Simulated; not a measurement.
The same path of ClH + GeH4O3 (10 atoms, charge 0, multiplicity 1) was run twice with different band settings. Lost on the way: Ge1–H2, Cl9–H10. Made: Ge1–Cl9, H2–H10.

Theory: RKS B3LYP-D4/def2-SVP.

Relaxed end points:

```xyz
10
Properties=species:S:1:pos:R:3
Ge 0.161 -0.474 0.204
H 0.586 -0.592 1.663
O 1.491 -0.443 -0.955
H 1.433 -1.173 -1.588
O -0.701 1.098 0.089
H -0.764 1.421 -0.822
O -0.874 -1.788 -0.387
H -1.696 -1.909 0.108
Cl 0.990 2.785 2.034
H 0.145 2.236 1.189
```

```xyz
10
Properties=species:S:1:pos:R:3
Ge 0.350 0.358 -0.493
H -0.896 -0.295 3.277
O 1.305 -0.169 -1.873
H 1.760 -1.007 -1.708
O -0.861 1.487 -1.082
H -1.143 1.266 -1.981
O -0.299 -1.101 0.258
H -0.595 -0.952 1.168
Cl 1.484 1.449 0.988
H -0.333 0.125 2.981
```

Common settings: movable images 7; climbing image yes; optimiser quadratic models (default); start path through a guess of the saddle point; force threshold 0.05 eV/Å; iteration limit 60; end points relaxed.

| run | spring |
| --- | --- |
| 1 | 5.0 eV/Å² |
| 2 | 0.5 eV/Å² |

Q: What does each run give, and how far can it be trusted?

A: Run 1: converged after 15 iterations, highest image 1.908 eV above the first end. Neighbouring images differ by up to 1.3 eV, so the band resolves the path poorly. A vibrational analysis at the climbing image gives one clearly imaginary mode, 1054i cm⁻¹: a first-order saddle point.
Run 2: converged after 25 iterations, highest image 1.908 eV above the first end. Neighbouring images differ by up to 1.3 eV, so the band resolves the path poorly. Another band between the same ends (7 images) ends at a top of the same energy, where a vibrational analysis finds 1 clearly imaginary mode.
The orbitals stay closed-shell, which can raise the energy where a bond breaks towards radicals; this wasn't checked here.

Wall-clock times: B3LYP-D4/def2-SVP relaxation (2 runs, 10 atoms), 13 to 32 s each; B3LYP-D4/def2-SVP vibrational analysis, 68 s; B3LYP-D4/def2-SVP path search (2 runs, 10 atoms), 3.1 to 4.4 min each. They ran on 4 threads of Arm Neoverse V2. Launch command: `dft run input.yaml --threads 4 --pin off --max-ram 5120MiB --backend cpu --events-out ev --progress --plain --runs-dir out`. The times give a sense of scale, and aren't a controlled comparison. The hosts were shared, and the program was a development build.
